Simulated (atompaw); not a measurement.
## How hard is this osmium (Os) PAW (atompaw) potential?

atompaw 4.2.0.5 input, output lines left out:

```
Os 76
LDA-PW scalarrelativistic loggrid 2001 logderivrange -9 5 351
6 6 5 4 0 0
6 0 1
6 1 0
5 2 6
0 0 0
c
c
c
c
v
v
c
c
c
v
v
c
c
v
c
2
2.65 2.35 2.30 2.30
n
n
y
1.55
n
custom polynom vanderbiltortho sinc
bessel
1.40
2.65
2.05
2.25
2.65
2.65
```

The pseudo-atom Hamiltonian at the reference potential is diagonalised in spherical Bessel functions j_l(qr) that vanish at 20 bohr, with q² up to the cutoff. All-electron valence levels (Ry): 5s -7.3465, 6s -0.9898, 5p -4.3503, 6p -0.5366, 5d -1.0585.

**Question.** How do the lowest levels (Ry) of each channel move with the cutoff, and are there ghosts?

**Answer.**

```
cutoff (Ry)     s #1     s #2     s #3     p #1     p #2     p #3     d #1     d #2     f #1  Σ f·Δε (mRy)
          8  -6.5526  -0.9895  -0.2426  -3.5971  -0.5022  -0.1419  -0.9766  -0.1577  -0.0546        6598.8
         12  -7.2245  -0.9897  -0.2428  -4.2607  -0.5343  -0.1479  -1.0561  -0.1607  -0.0546         796.6
         21  -7.3448  -0.9898  -0.2428  -4.3481  -0.5364  -0.1483  -1.0581  -0.1608  -0.0546          19.0
         30  -7.3453  -0.9898  -0.2428  -4.3498  -0.5366  -0.1483  -1.0584  -0.1608  -0.0546           6.2
         45  -7.3465  -0.9898  -0.2428  -4.3502  -0.5366  -0.1483  -1.0585  -0.1608  -0.0546           0.8
         55  -7.3465  -0.9898  -0.2428  -4.3503  -0.5366  -0.1483  -1.0585  -0.1608  -0.0546           0.3
        400  -7.3465  -0.9898  -0.2428  -4.3503  -0.5366  -0.1483  -1.0585  -0.1608  -0.0546           0.0
```

Result: no extra level below or beside the all-electron valence levels (s, p, d, f tested); 10 mRy is reached at 30 Ry and 1 mRy at 45 Ry.

Time and hardware: the atompaw run behind this took 13 s (wall time) on one thread (processor not recorded).
